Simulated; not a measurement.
**What each rung costs, and what it gives**

Saddle point of CH₇FSSi, singlet (CH₆SSi ([CH3][SiH2][SH]) + HF → CH₅FSi ([CH3][SiH2][F]) + H₂S; bonds formed: Si1–F7, S2–H6; bonds broken: Si1–S2, H6–F7), PBE0-D4/def2-TZVP structure:

```csv
atom,x (Å),y (Å),z (Å)
Si1,-0.6000,0.2359,-0.4024
S2,0.8419,-1.7441,-0.5605
H3,-0.5834,0.4482,-1.8656
H4,-1.8413,0.8245,0.1762
C5,0.7166,1.2037,0.5155
H6,-0.7773,-1.9650,-0.4405
F7,-1.7237,-1.3768,-0.3300
H8,1.0646,-1.8585,0.7595
H9,0.4299,2.2606,0.5127
H10,0.7659,0.8873,1.5614
H11,1.7067,1.0843,0.0737
```

Barriers are electronic and count from the start structure reached by relaxing down the imaginary mode.

Program: an electronic-structure code. Basis: as named in each row. Cores are frozen in the correlated methods. B3LYP uses VWN-RPA correlation. Extrapolation: Hartree–Fock as exp(−7.88 √X), correlation as X^−2.97.

Times are rough, for one single point on 4 threads of a shared host (Intel Xeon).

The estimate by CCSD(T) at an estimated basis limit (MP2 extrapolated from triple and quadruple zeta, plus CCSD(T) − MP2 in triple zeta) is 32.78 kcal/mol.

```json
{"method": "HF", "basis": "STO-3G", "time (s)": "under 1", "barrier (kcal/mol)": "50.26", "method less estimate": "17.48"}
{"method": "PBE-D4", "basis": "STO-3G", "time (s)": "under 1", "barrier (kcal/mol)": "-4.61", "method less estimate": "-37.39"}
{"method": "SPW92", "basis": "def2-SVP", "time (s)": "1", "barrier (kcal/mol)": "11.79", "method less estimate": "-20.99"}
{"method": "B3LYP-D4", "basis": "6-31G", "time (s)": "2", "barrier (kcal/mol)": "24.93", "method less estimate": "-7.85"}
{"method": "PBE-D4", "basis": "def2-SVP", "time (s)": "2", "barrier (kcal/mol)": "18.57", "method less estimate": "-14.22"}
{"method": "PBE0-D4", "basis": "def2-SVP", "time (s)": "2", "barrier (kcal/mol)": "24.79", "method less estimate": "-7.99"}
{"method": "SPW92", "basis": "def2-TZVPP", "time (s)": "3", "barrier (kcal/mol)": "18.31", "method less estimate": "-14.47"}
{"method": "BLYP-D4", "basis": "def2-TZVPP", "time (s)": "4", "barrier (kcal/mol)": "27.22", "method less estimate": "-5.56"}
{"method": "PBE-D4", "basis": "def2-TZVPP", "time (s)": "4", "barrier (kcal/mol)": "24.86", "method less estimate": "-7.92"}
{"method": "PBE0-D4", "basis": "def2-TZVPP", "time (s)": "6", "barrier (kcal/mol)": "29.49", "method less estimate": "-3.30"}
{"method": "B3LYP-D4", "basis": "def2-TZVPP", "time (s)": "6", "barrier (kcal/mol)": "30.58", "method less estimate": "-2.20"}
{"method": "BHLYP-D4", "basis": "def2-TZVPP", "time (s)": "6", "barrier (kcal/mol)": "35.33", "method less estimate": "2.54"}
{"method": "wB97M-V", "basis": "def2-SVP", "time (s)": "6", "barrier (kcal/mol)": "24.31", "method less estimate": "-8.47"}
{"method": "CAM-B3LYP-D4", "basis": "def2-TZVPP", "time (s)": "6", "barrier (kcal/mol)": "30.83", "method less estimate": "-1.95"}
{"method": "CCSD(T)", "basis": "def2-SVP", "time (s)": "7", "barrier (kcal/mol)": "32.03", "method less estimate": "-0.75"}
{"method": "r2SCAN-D4", "basis": "def2-TZVPP", "time (s)": "7", "barrier (kcal/mol)": "26.90", "method less estimate": "-5.88"}
{"method": "RPA on PBE", "basis": "def2-TZVPP", "time (s)": "8", "barrier (kcal/mol)": "31.25", "method less estimate": "-1.53"}
{"method": "r2SCAN0-D4", "basis": "def2-TZVPP", "time (s)": "9", "barrier (kcal/mol)": "30.38", "method less estimate": "-2.41"}
{"method": "PBE-QIDH", "basis": "def2-TZVPP", "time (s)": "10", "barrier (kcal/mol)": "32.11", "method less estimate": "-0.68"}
{"method": "B2PLYP", "basis": "def2-TZVPP", "time (s)": "11", "barrier (kcal/mol)": "31.70", "method less estimate": "-1.08"}
{"method": "B97M-V", "basis": "def2-TZVPP", "time (s)": "12", "barrier (kcal/mol)": "30.22", "method less estimate": "-2.56"}
{"method": "wB97X-V", "basis": "def2-TZVPP", "time (s)": "12", "barrier (kcal/mol)": "31.16", "method less estimate": "-1.62"}
{"method": "wB97M-V", "basis": "def2-TZVPP", "time (s)": "14", "barrier (kcal/mol)": "29.64", "method less estimate": "-3.14"}
{"method": "MP2", "basis": "def2-QZVPP", "time (s)": "47", "barrier (kcal/mol)": "31.48", "method less estimate": "-1.31"}
{"method": "CCSD(T)", "basis": "def2-TZVPP", "time (s)": "140", "barrier (kcal/mol)": "32.78", "method less estimate": "0.00"}
```

All methods are single points on the PBE0-D4 structures; a negative value means that the method puts the saddle structure below the start.

No T1 diagnostic of these runs exceeds 0.013.

Labels in which every atom is bracketed show which atoms are joined, not bond orders.
